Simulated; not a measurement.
Reaction (ligand exchange at the Al–N bond): `[AlH2][NH]C#C[SiH3]` + `OCS` → `[AlH2][O]CS` + `NC#C[SiH3]`

Gas-phase electronic energies from the program, PBE0-D4/def2-TZVP geometries. CCSD(T)/CBS is the MP2 limit (def2-TZVPP, def2-QZVPP) plus CCSD(T) − MP2 in def2-TZVPP, frozen cores. One conformer a species, not always the lowest. Close contacts that the SMILES don't draw, and that count in the energies: S···Al 2.54 Å in `[AlH2][O]CS`.

```json
{"species": "`[AlH2][NH]C#C[SiH3]`", "CCSD(T)/CBS(def2) energy (Eh)": "-665.46726"}
{"species": "`OCS`", "CCSD(T)/CBS(def2) energy (Eh)": "-513.38917"}
{"species": "`[AlH2][O]CS`", "CCSD(T)/CBS(def2) energy (Eh)": "-756.05137"}
{"species": "`NC#C[SiH3]`", "CCSD(T)/CBS(def2) energy (Eh)": "-422.82576"}
```

Question: Work out ΔE.

Answer: ΔE = (-756.05137) + (-422.82576) − (-665.46726) − (-513.38917) = -0.02070 Eh = -54.3 kJ/mol.

Largest T1 diagnostic among the species: 0.014.

Leaving LDA and LC-ωPBE aside and taking each functional with its dispersion term where it has one, the values, not all of them listed here, spread over 13.2 kJ/mol, from r2SCAN-D4 to B2PLYP. LDA lies −7.8 kJ/mol from PBE without D4. At CCSD(T), def2-SVP lies −3.6 kJ/mol from the extrapolated value and def2-TZVPP −0.3 kJ/mol. In def2-TZVPP, CCSD(T) changes the Hartree–Fock value by −10.5 kJ/mol (the triples alone add −3.2 kJ/mol) and MP2 changes it by −11.1 kJ/mol.

Wall times of runs on species here (7 to 11 atoms): LC-wPBE/def2-TZVPP single point (4 runs), 1.2 to 3.9 s each; CCSD(T)/def2-SVP single point (4 runs), 0.7 to 4.2 s each; PBE0-D4/def2-TZVP relaxation (4 runs), 11 to 73 s each; PBE0-D4/def2-TZVP vibrational analysis (4 runs), 35 s to 3.9 min each. They ran on 2 to 4 threads of various AMD EPYC, Arm Neoverse and Intel Xeon processors. The hosts were shared, so the times are rough. The program was a development build.
